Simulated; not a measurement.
Np88+, configuration [He] 2s2 2p1.

Calculated with a radial shooting solver on a logarithmic mesh with Libxc functionals: scalar-relativistic Kohn-Sham, LDA (Slater exchange, Perdew-Wang correlation), spin-polarised, spherical densities, point nucleus; open shells are filled with parallel spins first (spin-orbit coupling, left out, can overturn this in heavy ions).

Energy parts (eV):
total: -365646.75
kinetic: 482618.36
electron-nucleus: -855534.83
Hartree: 9919.68
exchange-correlation: -2649.97

Orbitals (lengths in bohr, moments of r in powers of bohr; r(90%) holds 90 % of the orbital's charge):
orbital  occ.  eigenvalue (eV)  r(90%)       <r^4>
1s up       1        -131023.3  0.0248   1.816e-07
1s down     1        -130992.1  0.0248   1.814e-07
2s up       1        -32791.73  0.0850  0.00002170
2s down     1        -32736.70  0.0851  0.00002176
2p up       1        -29061.04  0.0821  0.00001882
2p down     0        -28999.35  0.0822  0.00001890

The highest occupied level is 2p up at -29061 eV. Summed over all electrons, <r^2> = 0.01070 bohr^2, which gives a Langevin (diamagnetic) susceptibility term of -0.00848 x 10^-6 cm^3/mol.

Run time: the calculation behind this took 0.11 s on one thread (processor not recorded).
